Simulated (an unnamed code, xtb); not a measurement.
**C4H7FOSe: 7 structures ranked**

7 gas-phase structures of C4H7FOSe, from a drawn sample of its isomers (lower ones may exist). Each was relaxed with GFN2-xTB; where two conformers were screened, the lower at r2SCAN-D4/def2-SVP is listed:

A. `F[C@@H]1COC[Se]C1`, a singlet
B. `C[Se][C@](C)(F)C=O`, a singlet
C. `CO[C@H](F)C(C)=[Se]`, a singlet
D. `C[C@@H]1O[C@H](F)C[Se]1`, a singlet
E. `C[Se][C@@H]1OC[C@@H]1F`, a singlet
F. `FC[C@@H]1OCC[Se]1`, a singlet
G. `CO[C@@H]1C[C@H](F)[Se]1`, a singlet

**Question.** Make a reasoned guess at their ranking by r2SCAN-D4/def2-SVP single-point energy.

**Answer.** Calculated order at r2SCAN-D4/def2-SVP: D (0.0), B (10.0), F (12.6), A (14.1), C (23.0), G (23.7), E (32.0) kcal/mol. Less than 1 kcal/mol parts C and G, so the order within that pair means little.

Energies above the lowest of each column, in kcal/mol; the last columns are at PBE-D3(BJ)/def2-SVP geometries and were run for some of them only (a dash: not run or not comparable):

```csv
structure,GFN2-xTB,HF/STO-3G,r2SCAN-D4/def2-SVP,PBE-D3(BJ)/def2-SVP,CCSD(T)/def2-SVP + ΔMP2/def2-TZVPP
D,0.0,0.0,0.0,0.0,0.0
B,25.0,41.2,10.0,8.2,9.5
F,8.5,9.5,12.6,12.3,10.4
A,9.8,10.8,14.1,14.0,–
C,21.7,48.2,23.0,–,–
G,17.0,24.8,23.7,–,–
E,26.7,27.0,32.0,–,–
```

Every level run on D puts it lowest or level with the lowest. Flexible structures stand in one conformer each, not always the lowest. Frequencies (GFN2-xTB) were run for B, D, F alone. The ΔMP2 step shifts differences by up to 3.1 kcal/mol, which makes them less sure. ΔMP2 is the change of the MP2 energy from the smaller to the larger basis.

Over these structures GFN2-xTB departs from r2SCAN-D4/def2-SVP by 4.8 kcal/mol on average once a common shift is removed. The r2SCAN-D4/def2-SVP energy: about 1.9 s on a shared host (unnamed code).

Hardware for the timed runs behind this: 4 threads of Arm Neoverse V2. The machines were shared, and the unnamed code was a development build.
